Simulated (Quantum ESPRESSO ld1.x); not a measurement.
The run below uses ld1.x (Quantum ESPRESSO 7.5).

```
 &input
    zed=98.0,
    iswitch=1,
    rel=1,
    lsd=1,
    dft='PW',
    config='[Rn] 5f8.5 7s2 7p1.5',
    prefix='ld1',
    max_out_wfc=37,
    file_charge='ld1.rho',
 /
```

Output:

```
     Program LD1 v.7.5 starts

     --------------------------- All-electron run ----------------------------

     scalar relativistic calculation

     atomic number is 98.00
     dft =PW   lsd =1 sic =0 latt =0  beta=0.20 tr2=1.0E-14
     Exchange-correlation= PW
                           (   1   4   0   0   0   0   0)
     mesh =2149 r(mesh) =  99.38811 a.u. xmin = -8.00 dx = 0.00800
     1 Ry =  13.60569312 eV, c = 137.03599908

     n l     nl                  e(Ry)          e(Ha)          e(eV)
     1 0     1S 1( 1.00)     -9977.3320     -4988.6660   -135748.5170
     2 0     2S 1( 1.00)     -1912.8220      -956.4110    -26025.2696
     2 1     2P 1( 3.00)     -1548.8684      -774.4342    -21073.4284
     3 0     3S 1( 1.00)      -493.1817      -246.5908     -6710.0786
     3 1     3P 1( 3.00)      -393.7666      -196.8833     -5357.4669
     4 0     4S 1( 1.00)      -130.7523       -65.3761     -1778.9756
     4 1     4P 1( 3.00)       -98.3996       -49.1998     -1338.7943
     3 2     3D 1( 5.00)      -316.3954      -158.1977     -4304.7783
     5 0     5S 1( 1.00)       -30.5728       -15.2864      -415.9643
     5 1     5P 1( 3.00)       -20.2523       -10.1261      -275.5465
     4 2     4D 1( 5.00)       -68.9726       -34.4863      -938.4203
     6 0     6S 1( 1.00)        -4.9663        -2.4831       -67.5695
     5 2     5D 1( 5.00)       -10.2700        -5.1350      -139.7298
     4 3     4F 1( 7.00)       -38.8198       -19.4099      -528.1700
     6 1     6P 1( 3.00)        -2.4616        -1.2308       -33.4923
     5 3     5F 1( 7.00)        -1.1731        -0.5865       -15.9606
     7 0     7S 1( 1.00)        -0.5521        -0.2760        -7.5111
     7 1     7P 1( 1.50)        -0.1983        -0.0992        -2.6981
     1 0     1S 2( 1.00)     -9977.3316     -4988.6658   -135748.5123
     2 0     2S 2( 1.00)     -1912.8184      -956.4092    -26025.2201
     2 1     2P 2( 3.00)     -1548.8648      -774.4324    -21073.3793
     3 0     3S 2( 1.00)      -493.1275      -246.5637     -6709.3410
     3 1     3P 2( 3.00)      -393.7098      -196.8549     -5356.6943
     4 0     4S 2( 1.00)      -130.7119       -65.3560     -1778.4266
     4 1     4P 2( 3.00)       -98.3620       -49.1810     -1338.2838
     3 2     3D 2( 5.00)      -316.3490      -158.1745     -4304.1477
     5 0     5S 2( 1.00)       -30.4014       -15.2007      -413.6326
     5 1     5P 2( 3.00)       -20.0410       -10.0205      -272.6718
     4 2     4D 2( 5.00)       -68.9313       -34.4656      -937.8575
     6 0     6S 2( 1.00)        -4.7559        -2.3780       -64.7079
     5 2     5D 2( 5.00)       -10.0293        -5.0146      -136.4553
     4 3     4F 2( 7.00)       -38.7625       -19.3813      -527.3907
     6 1     6P 2( 3.00)        -2.3094        -1.1547       -31.4208
     5 3     5F 2( 1.50)        -0.9420        -0.4710       -12.8169
     7 0     7S 2( 1.00)        -0.4942        -0.2471        -6.7233
     7 1     7P 2( 0.00)        -0.1495        -0.0747        -2.0335

     final scf error:  4.5E-15 reached in  27 iterations

     Etot =  -65858.960945 Ry,  -32929.480473 Ha, -896056.812021 eV
     Total magnetization:    7.00 Bohr mag.

     Ekin =   79970.048690 Ry,   39985.024345 Ha, 1088047.941511 eV
     Encl = -169008.746957 Ry,  -84504.373478 Ha,-2299481.146192 eV
     Eh   =   24207.780477 Ry,   12103.890239 Ha,  329363.632364 eV
     Exc  =   -1028.043156 Ry,    -514.021578 Ha,  -13987.239703 eV

     normalization and overlap integrals

     s(1S/1S) =  1.000000  <r> =   0.0124  <r2> =    0.0002  r(max) =   0.0072
     s(1S/2S) = -0.063752
     s(1S/3S) = -0.027701
     s(1S/4S) = -0.014205
     s(1S/5S) = -0.007353
     s(1S/6S) = -0.003353
     s(1S/7S) = -0.001152
     s(2S/2S) =  1.000000  <r> =   0.0519  <r2> =    0.0032  r(max) =   0.0438
     s(2S/3S) = -0.018500
     s(2S/4S) = -0.009009
     s(2S/5S) = -0.004605
     s(2S/6S) = -0.002093
     s(2S/7S) = -0.000719
     s(2P/2P) =  1.000000  <r> =   0.0494  <r2> =    0.0030  r(max) =   0.0382
     s(2P/3P) = -0.013618
     s(2P/4P) = -0.006340
     s(2P/5P) = -0.003113
     s(2P/6P) = -0.001257
     s(2P/7P) = -0.000356
     s(3S/3S) =  1.000000  <r> =   0.1342  <r2> =    0.0207  r(max) =   0.1238
     s(3S/4S) = -0.006742
     s(3S/5S) = -0.003303
     s(3S/6S) = -0.001487
     s(3S/7S) = -0.000510
     s(3P/3P) =  1.000000  <r> =   0.1401  <r2> =    0.0228  r(max) =   0.1289
     s(3P/4P) = -0.005445
     s(3P/5P) = -0.002562
     s(3P/6P) = -0.001025
     s(3P/7P) = -0.000290
     s(4S/4S) =  1.000000  <r> =   0.2888  <r2> =    0.0941  r(max) =   0.2756
     s(4S/5S) = -0.002454
     s(4S/6S) = -0.001073
     s(4S/7S) = -0.000366
     s(4P/4P) =  1.000000  <r> =   0.3142  <r2> =    0.1121  r(max) =   0.2985
     s(4P/5P) = -0.001953
     s(4P/6P) = -0.000761
     s(4P/7P) = -0.000215
     s(3D/3D) =  1.000000  <r> =   0.1279  <r2> =    0.0191  r(max) =   0.1055
     s(3D/4D) = -0.004000
     s(3D/5D) = -0.001683
     s(5S/5S) =  1.000000  <r> =   0.5885  <r2> =    0.3871  r(max) =   0.5616
     s(5S/6S) = -0.000737
     s(5S/7S) = -0.000248
     s(5P/5P) =  1.000000  <r> =   0.6667  <r2> =    0.4989  r(max) =   0.6282
     s(5P/6P) = -0.000514
     s(5P/7P) = -0.000143
     s(4D/4D) =  1.000000  <r> =   0.3249  <r2> =    0.1213  r(max) =   0.3009
     s(4D/5D) = -0.001442
     s(6S/6S) =  1.000000  <r> =   1.2760  <r2> =    1.8174  r(max) =   1.1724
     s(6S/7S) = -0.000141
     s(5D/5D) =  1.000000  <r> =   0.7712  <r2> =    0.6749  r(max) =   0.7026
     s(4F/4F) =  1.000000  <r> =   0.3157  <r2> =    0.1160  r(max) =   0.2564
     s(4F/5F) = -0.000777
     s(6P/6P) =  1.000000  <r> =   1.5879  <r2> =    2.8353  r(max) =   1.4092
     s(6P/7P) = -0.000073
     s(5F/5F) =  1.000000  <r> =   1.1072  <r2> =    1.4801  r(max) =   0.8651
     s(7S/7S) =  1.000000  <r> =   3.3598  <r2> =   12.7078  r(max) =   2.9184
     s(7P/7P) =  1.000000  <r> =   4.8494  <r2> =   26.6816  r(max) =   4.1166
     s(1S/1S) =  1.000000  <r> =   0.0124  <r2> =    0.0002  r(max) =   0.0072
     s(1S/2S) = -0.063752
     s(1S/3S) = -0.027702
     s(1S/4S) = -0.014202
     s(1S/5S) = -0.007373
     s(1S/6S) = -0.003316
     s(1S/7S) = -0.001144
     s(2S/2S) =  1.000000  <r> =   0.0519  <r2> =    0.0032  r(max) =   0.0438
     s(2S/3S) = -0.018501
     s(2S/4S) = -0.009007
     s(2S/5S) = -0.004617
     s(2S/6S) = -0.002070
     s(2S/7S) = -0.000714
     s(2P/2P) =  1.000000  <r> =   0.0494  <r2> =    0.0030  r(max) =   0.0382
     s(2P/3P) = -0.013619
     s(2P/4P) = -0.006340
     s(2P/5P) = -0.003123
     s(2P/6P) = -0.001229
     s(2P/7P) = -0.000341
     s(3S/3S) =  1.000000  <r> =   0.1342  <r2> =    0.0207  r(max) =   0.1238
     s(3S/4S) = -0.006741
     s(3S/5S) = -0.003311
     s(3S/6S) = -0.001470
     s(3S/7S) = -0.000506
     s(3P/3P) =  1.000000  <r> =   0.1401  <r2> =    0.0228  r(max) =   0.1289
     s(3P/4P) = -0.005445
     s(3P/5P) = -0.002570
     s(3P/6P) = -0.001003
     s(3P/7P) = -0.000278
     s(4S/4S) =  1.000000  <r> =   0.2888  <r2> =    0.0941  r(max) =   0.2756
     s(4S/5S) = -0.002460
     s(4S/6S) = -0.001061
     s(4S/7S) = -0.000364
     s(4P/4P) =  1.000000  <r> =   0.3142  <r2> =    0.1120  r(max) =   0.2985
     s(4P/5P) = -0.001958
     s(4P/6P) = -0.000744
     s(4P/7P) = -0.000206
     s(3D/3D) =  1.000000  <r> =   0.1279  <r2> =    0.0191  r(max) =   0.1055
     s(3D/4D) = -0.004001
     s(3D/5D) = -0.001689
     s(5S/5S) =  1.000000  <r> =   0.5875  <r2> =    0.3859  r(max) =   0.5616
     s(5S/6S) = -0.000731
     s(5S/7S) = -0.000247
     s(5P/5P) =  1.000000  <r> =   0.6655  <r2> =    0.4971  r(max) =   0.6282
     s(5P/6P) = -0.000504
     s(5P/7P) = -0.000138
     s(4D/4D) =  1.000000  <r> =   0.3248  <r2> =    0.1213  r(max) =   0.3009
     s(4D/5D) = -0.001446
     s(6S/6S) =  1.000000  <r> =   1.2856  <r2> =    1.8461  r(max) =   1.1818
     s(6S/7S) = -0.000138
     s(5D/5D) =  1.000000  <r> =   0.7700  <r2> =    0.6733  r(max) =   0.7026
     s(4F/4F) =  1.000000  <r> =   0.3156  <r2> =    0.1158  r(max) =   0.2585
     s(4F/5F) = -0.000768
     s(6P/6P) =  1.000000  <r> =   1.6104  <r2> =    2.9185  r(max) =   1.4205
     s(6P/7P) = -0.000069
     s(5F/5F) =  1.000000  <r> =   1.1299  <r2> =    1.5572  r(max) =   0.8651
     s(7S/7S) =  1.000000  <r> =   3.3942  <r2> =   12.9948  r(max) =   2.9418
     s(7P/7P) =  1.000000  <r> =   5.0922  <r2> =   29.7250  r(max) =   4.2166

     ------------------------ End of All-electron run ------------------------
```

Run on one thread of a shared host, so times are rough (Intel(R) Xeon(R) Processor @ 2.60GHz): 1.1 s of CPU time, 1.2 s wall, 27 iterations on 2149 mesh points.
